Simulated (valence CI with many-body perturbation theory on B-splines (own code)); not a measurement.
**Sg⁹⁹⁺: what each term of the Hamiltonian does**

Calculated by relativistic CI+MBPT: five valence electrons over a frozen Dirac-Fock core [He], a basis of 9 s, 9 p, 8 d, 6 f, 3 g, 1 h functions for each j, with the one-electron correlation potential Σ1, the two-electron term Σ2, the three-electron term Σ3, Breit, model QED; selected CI, second order for the rest (own B-spline code, finite nucleus).

No measured spectrum was set against this ion. As an estimate, large intervals hold to a few tenths of a per cent, small ones and those within an open d or f shell to about a per cent. Among the levels kept, up to 1500 cm⁻¹ of a level comes from second order outside the variational space, and about a tenth of that is noise between levels of different J, which matters for small intervals.

Each rung adds one term. CI alone is the Dirac-Coulomb CI over the frozen core; QED comes last and gives the full result, which names the levels. Energies are above (2s^2 2p1/2^2 2p3/2) J=3/2 on the same rung, in eV.

Levels are named by their leading jj configuration (3d3/2^4 stands for four electrons in 3d with j = 3/2), which in mixed levels can hold well under half, so a name can repeat and another be missing. Letters in brackets count levels of one name in rising energy.

| Level | CI alone | Σ1 | Σ2 | Σ3 | Breit | QED | Full |
| --- | --- | --- | --- | --- | --- | --- | --- |
| (2s^2 2p1/2 2p3/2^2) J=3/2 | 8301 | +0.8 | +0.2 | -0.3 | -102.9 | -1.1 | 8198 |
| (2s^2 2p1/2 2p3/2^2) J=5/2 | 8347 | +0.8 | +0.2 | -0.3 | -134.0 | -1.1 | 8213 |
| (2s^2 2p1/2 2p3/2^2) J=1/2 | 8410 | +0.8 | +0.4 | -0.3 | -93.6 | -1.1 | 8316 |
| (2s 2p1/2^2 2p3/2^2) J=5/2 | 8933 | 0.0 | -0.5 | -0.4 | -51.6 | -67.2 | 8813 |
| (2s 2p1/2^2 2p3/2^2) J=1/2 | 9083 | 0.0 | -0.5 | -0.5 | -16.7 | -67.3 | 8998 |
| (2s 2p1/2^2 2p3/2^2) J=3/2 | 9103 | 0.0 | -0.8 | -0.7 | -34.4 | -67.3 | 9000 |
| (2s^2 2p3/2^3) J=3/2 | 16759 | +1.6 | +0.4 | -0.5 | -195.1 | -2.9 | 16562 |
| (2s 2p1/2 2p3/2^3) J=3/2 [a] | 17279 | +0.8 | -0.1 | -0.6 | -131.2 | -68.7 | 17079 |
| (2s 2p1/2 2p3/2^3) J=5/2 | 17356 | +0.8 | -0.2 | -0.6 | -168.9 | -68.6 | 17119 |
| (2s 2p1/2 2p3/2^3) J=3/2 [b] | 17469 | +0.8 | -0.4 | -0.8 | -146.4 | -68.7 | 17254 |
| (2s 2p1/2 2p3/2^3) J=1/2 | 17455 | +0.8 | -0.3 | -0.8 | -130.6 | -68.7 | 17256 |
| (2s^2 2p1/2^2 3s) J=1/2 | 17397 | +0.2 | +0.4 | -0.3 | -16.6 | +8.6 | 17389 |
| (2s^2 2p1/2^2 3p1/2) J=1/2 | 17583 | 0.0 | +0.3 | -0.3 | +4.6 | -11.0 | 17577 |
| (2p1/2^2 2p3/2^3) J=3/2 | 18136 | 0.0 | -1.2 | -0.9 | -63.5 | -134.3 | 17936 |
| (2s^2 2p1/2^2 3p3/2) J=3/2 | 20044 | +0.2 | +0.1 | -0.3 | -25.3 | -10.4 | 20009 |
| (2s^2 2p1/2^2 3d3/2) J=3/2 | 20183 | +0.3 | +0.3 | -0.3 | -24.5 | -14.1 | 20144 |
| (2s^2 2p1/2^2 3d5/2) J=5/2 | 20713 | +0.3 | +0.2 | -0.3 | -35.6 | -13.1 | 20665 |
| (2s 2p3/2^4) J=1/2 | 25822 | +1.6 | +0.1 | -0.8 | -218.7 | -70.1 | 25534 |
| (2s^2 2p1/2 2p3/2 3s) J=3/2 [a] | 25753 | +1.0 | +0.4 | -0.5 | -126.4 | +7.4 | 25635 |
| (2s^2 2p1/2 2p3/2 3s) J=5/2 | 25793 | +1.0 | +0.4 | -0.5 | -154.1 | +7.5 | 25648 |
| (2s^2 2p1/2 2p3/2 3s) J=1/2 | 25771 | +1.0 | +0.5 | -0.5 | -127.7 | +7.5 | 25651 |
| (2s^2 2p1/2 2p3/2 3s) J=3/2 [b] | 25803 | +1.0 | +0.4 | -0.5 | -149.1 | +7.5 | 25662 |
| (2s^2 2p1/2 2p3/2 3p1/2) J=1/2 | 25932 | +0.8 | +0.6 | -0.5 | -106.4 | -12.1 | 25814 |
| (2s^2 2p1/2 2p3/2 3p1/2) J=3/2 [a] | 25946 | +0.8 | +0.2 | -0.5 | -116.8 | -12.1 | 25818 |
| (2s^2 2p1/2 2p3/2 3p1/2) J=5/2 | 25975 | +0.8 | +0.4 | -0.5 | -139.3 | -12.1 | 25824 |
| (2s^2 2p1/2 2p3/2 3p1/2) J=3/2 [b] | 26052 | +0.8 | +0.1 | -0.5 | -115.1 | -12.5 | 25925 |
| (2s^2 2p1/2^2 4s) J=1/2 | 26050 | +0.3 | +0.3 | -0.3 | -31.5 | -5.1 | 26014 |
| (2s^2 2p1/2^2 4p1/2) J=1/2 | 26126 | +0.2 | +0.4 | -0.3 | -26.4 | -13.0 | 26086 |
| (2s 2p1/2^2 2p3/2 3s) J=5/2 | 26318 | +0.2 | -0.2 | -0.6 | -70.8 | -58.8 | 26188 |
| (2p1/2 2p3/2^4) J=1/2 | 26511 | +0.8 | -0.5 | -0.9 | -165.2 | -136.7 | 26208 |
| (2s 2p1/2^2 2p3/2 3s) J=3/2 [a] | 26367 | +0.2 | -0.3 | -0.6 | -66.0 | -58.7 | 26242 |

The middle columns are the shifts that each term adds.

(1) How does the ionisation energy move along the ladder, and which term matters most?

Answers

(1) CI alone 36114, + Σ1 36114, + Σ2 36115, + Σ3 36114, + Breit 36077, + QED 36063 eV. The largest step is Breit, -37 eV. NIST lists 36100 ± 500 eV (theoretical).

Timing: the run behind this took 2.8 min on one thread of Intel Xeon Platinum 8581C (Emerald Rapids). The host was shared with other jobs.
